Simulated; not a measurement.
Reactions of CH$_{5}$FSSi$_{2}$, SMILES `F[SiH]1[SiH2]CS1`.

Calculated with an electronic-structure code (gas phase, PBE0-D4/def2-TZVP geometries, no zero-point term in ΔE). CBS: MP2 limit from def2 TZ/QZ plus the TZ coupled-cluster correction, frozen cores. This one scheme is used for every species, atoms too. Functionals use def2-TZVPP. Open shells (•) are unrestricted, without spin–orbit coupling. Spin–orbit coupling would lower the free atoms: a little for C, F, S, Si. One conformer a species, not always the lowest.

```json
{"reaction": "`F[SiH]1[SiH2]CS1` + NH₃ → `N[SiH]1[SiH2]CS1` + H–F", "MP2/CBS(def2) (kJ/mol)": "71", "PBE0-D4 (kJ/mol)": "71", "CCSD/CBS(def2) (kJ/mol)": "76", "CCSD(T)/CBS(def2) (kJ/mol)": "74"}
{"reaction": "`F[SiH]1[SiH2]CS1` → `C[Si]1(F)[SiH2]S1`", "MP2/CBS(def2) (kJ/mol)": "-85", "PBE0-D4 (kJ/mol)": "-83", "CCSD/CBS(def2) (kJ/mol)": "-79", "CCSD(T)/CBS(def2) (kJ/mol)": "-80"}
{"reaction": "`F[SiH]1[SiH2]CS1` + `N[SiH2][SiH2]Cl` → `N[SiH]1[SiH2]CS1` + `F[SiH2][SiH2]Cl`", "MP2/CBS(def2) (kJ/mol)": "-3", "PBE0-D4 (kJ/mol)": "-1", "CCSD/CBS(def2) (kJ/mol)": "-3", "CCSD(T)/CBS(def2) (kJ/mol)": "-2"}
{"reaction": "`F[SiH]1[SiH2]CS1` + H₂ → `C1[SiH2][SiH2]S1` + H–F", "MP2/CBS(def2) (kJ/mol)": "119", "PBE0-D4 (kJ/mol)": "109", "CCSD/CBS(def2) (kJ/mol)": "113", "CCSD(T)/CBS(def2) (kJ/mol)": "115"}
{"reaction": "`F[SiH]1[SiH2]CS1` → C• + F• + 5 H• + S• + 2 Si•", "MP2/CBS(def2) (kJ/mol)": "3567", "PBE0-D4 (kJ/mol)": "3498", "CCSD/CBS(def2) (kJ/mol)": "3455", "CCSD(T)/CBS(def2) (kJ/mol)": "3511"}
{"reaction": "`F[SiH]1[SiH2]CS1` → `F[Si]1([SiH3])CS1`", "MP2/CBS(def2) (kJ/mol)": "44", "PBE0-D4 (kJ/mol)": "42", "CCSD/CBS(def2) (kJ/mol)": "44", "CCSD(T)/CBS(def2) (kJ/mol)": "43"}
{"reaction": "`F[SiH]1[SiH2]CS1` → `F[Si]1(S)C[SiH2]1`", "MP2/CBS(def2) (kJ/mol)": "61", "PBE0-D4 (kJ/mol)": "57", "CCSD/CBS(def2) (kJ/mol)": "60", "CCSD(T)/CBS(def2) (kJ/mol)": "60"}
{"reaction": "`F[SiH]1[SiH2]CS1` + H₂O → `O[SiH]1[SiH2]CS1` + H–F", "MP2/CBS(def2) (kJ/mol)": "36", "PBE0-D4 (kJ/mol)": "35", "CCSD/CBS(def2) (kJ/mol)": "39", "CCSD(T)/CBS(def2) (kJ/mol)": "38"}
```

Largest T1 diagnostic: 0.013, for `F[Si]1([SiH3])CS1`.

Wall-clock times of runs on species here (2 to 12 atoms): PBE0-D4/def2-TZVPP single point (13 runs), 0.05 to 5.5 s each on 2 to 4 threads; PBE0-D4/def2-TZVP vibrational analysis (7 runs), 0.15 s to 4.1 min each on 2 to 4 threads; PBE0-D4/def2-TZVP relaxation (13 runs), 0.15 to 47 s each on 2 to 4 threads; CCSD(T)/def2-TZVPP single point (13 runs), 0.1 s to 7.2 min each on 2 to 4 threads, plus one NVIDIA H100 GPU for one of the runs. They ran on various AMD EPYC, Arm Neoverse and Intel Xeon processors (where recorded). Some hosts and some GPUs were shared, so the times are rough. The program was a development build.
